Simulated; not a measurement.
Ionisation ladder of osmium, from Os I to Os XI. Each ion is in the ground configuration listed by NIST, and IE = E(next ion) - E(this ion). Method: scalar-relativistic Kohn-Sham, LDA (Slater exchange, Perdew-Wang correlation), spin-polarised, spherical densities, point nucleus; open shells are filled with parallel spins first (spin-orbit coupling, left out, can overturn this in heavy ions); computed with a radial shooting solver on a logarithmic mesh with Libxc functionals.

species,configuration,E (hartree),"IE, Delta-SCF (eV)","IE, NIST (eV)",kind,error (eV)
Os I,[Xe] 4f14 5d6 6s2,-17244.0949,8.866,8.438,exp.,+0.427
Os II,[Xe] 4f14 5d6 6s1,-17243.7691,17.988,17,semi-emp.,+0.988
Os III,[Xe] 4f14 5d6,-17243.1081,27.364,25,theory,+2.364
Os IV,[Xe] 4f14 5d5,-17242.1025,43.046,41,theory,+2.046
Os V,[Xe] 4f14 5d4,-17240.5206,56.590,55,theory,+1.590
Os VI,[Xe] 4f14 5d3,-17238.4409,70.928,70,theory,+0.828
Os VII,[Xe] 4f14 5d2,-17235.8344,85.942,85,theory,+0.842
Os VIII,[Xe] 4f14 5d1,-17232.6761,101.52,102.0,semi-emp.,-0.5
Os IX,[Xe] 4f14,-17228.9452,172.33,168.7,semi-emp.,+3.6
Os X,[Kr] 4d10 4f14 5s2 5p5,-17222.6124,192.03,190,theory,+2.0
Os XI,[Kr] 4d10 4f14 5s2 5p4,-17215.5552,211.96,213,theory,-1.0

Reference values: NIST Atomic Spectra Database (exp. = measured, semi-emp. = semi-empirical, theory = theoretical value adopted there). Errors are taken from the NIST values before rounding. The ionisation energy per charge of the ion left behind rises most, in proportion, at Os IX ([Xe] 4f14), from 12.690 to 19.147 eV. Against the entries that are not theoretical the mean signed error is +3.1 % and the largest +5.8 %. Open shells are spherical and high-spin; term and fine-structure splittings are not resolved. Spin-orbit splitting is averaged out at the scalar-relativistic level.

Timing: 12 timed runs behind this needed 0.35 to 5.4 s of wall time each (median 0.39 s), on one thread (processor not recorded).
